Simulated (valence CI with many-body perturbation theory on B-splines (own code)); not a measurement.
**Valence orbitals of Fm LI**

Method: configuration interaction combined with many-body perturbation theory (CI+MBPT): four valence electrons over a frozen Dirac-Fock core [Kr] 4d10, a basis of 7 s, 7 p, 7 d, 7 f, 4 g, 2 h functions for each j, with the one-electron correlation potential Σ1, the two-electron term Σ2, the three-electron term Σ3, Breit, model QED; selected CI, second order for the rest, scaled by the run's own slope (own B-spline code, finite nucleus).

No measured spectrum was set against this ion. As an estimate, large intervals hold to a few tenths of a per cent, small ones and those within an open d or f shell to about a per cent. The list stops below the first excitations out of the core.

These are the spectroscopic orbitals of the CI (the correlating ones are not listed), shaped by the core and the other valence electrons. h is the expectation value of the core's Dirac-Fock operator, without the valence repulsion; Σ1 is computed up to l = 3 at one energy for each symmetry, that of its lowest orbital but kept below the first core excitation, so for empty shells it is not the orbital's own correlation shift; Breit and QED include the response of the core.

```csv
Orbital,h (hartree),Σ1 (cm⁻¹),Breit (cm⁻¹),QED (cm⁻¹),⟨r⟩ (bohr)
5s1/2,-87.883,-22022,17522,13162,0.4775
6s1/2,-56.317,-7670,8625,6604,0.7464
7s1/2,-39.259,-3857,4927,3862,1.071
5p1/2,-84.548,-21478,26365,1946,0.4817
6p1/2,-54.56,-7882,13656,1028,0.7530
7p1/2,-38.21,-3999,7763,605,1.084
5p3/2,-77.933,-15563,12480,2367,0.5256
6p3/2,-51.127,-6449,6716,1289,0.8053
7p3/2,-36.188,-3421,4584,771,1.146
5d3/2,-72.911,-16576,10379,-571,0.5275
6d3/2,-48.413,-7013,5770,-301,0.8166
7d3/2,-34.556,-3764,3486,-178,1.167
5d5/2,-71.618,-15395,6849,-35.6,0.5384
6d5/2,-47.722,-6581,3764,-7.4,0.8293
7d5/2,-34.141,-3544,2321,-0.4,1.181
4f5/2,-109.73,-33391,8714,-2054,0.2650
5f5/2,-65.874,-16769,3984,-678,0.5254
4f7/2,-108.79,-31940,2784,-1369,0.2688
5f7/2,-65.491,-16154,1604,-422,0.5293
5g7/2,-60.492,,75.2,-283,0.4974
5g9/2,-60.375,,-807,-183,0.4992
```

Among the shells of the start configuration 4f4, Σ1 is largest in size for 4f5/2, where it is 0.14 % of h.

Lowest root of each symmetry, sizes in configuration state functions:

```csv
J,Parity,Roots,Reference,Variational,Second order,Change by selected CI (cm⁻¹),Change by second order (cm⁻¹)
0,even,7,30,7806,17718,-10375,-1
1,even,8,72,17975,46479,-6746,-1
2,even,18,116,27167,44692,-8035,-1
3,even,14,126,27954,81740,-7060,-5
4,even,20,137,28655,94577,-6481,-4
5,even,15,120,26969,52046,-5546,-3
6,even,14,100,26628,71517,-5901,-1
7,even,8,70,21648,17758,-5801,-1
8,even,8,49,16636,23673,-5835,-1
9,even,3,26,10869,49481,-5620,-2
10,even,2,14,5595,654,-5898,-1
0,odd,2,22,5899,12619,-8530,-3
1,odd,8,61,19182,82019,-8203,-5
2,odd,11,87,27292,107438,-8538,-5
3,odd,12,99,31838,129246,-9296,-9
4,odd,13,98,31986,173982,-6759,-7
5,odd,11,86,31186,124855,-7464,-6
6,odd,8,66,26023,106414,-6933,-6
7,odd,6,44,20760,111981,-7226,-7
8,odd,4,25,14695,58772,-7335,-6
9,odd,1,12,7356,17314,-7459,-6
```

Run time: the run behind this took 2.3 min (wall time) on one thread of Intel Xeon at 2.3 GHz. The host was shared with other jobs.
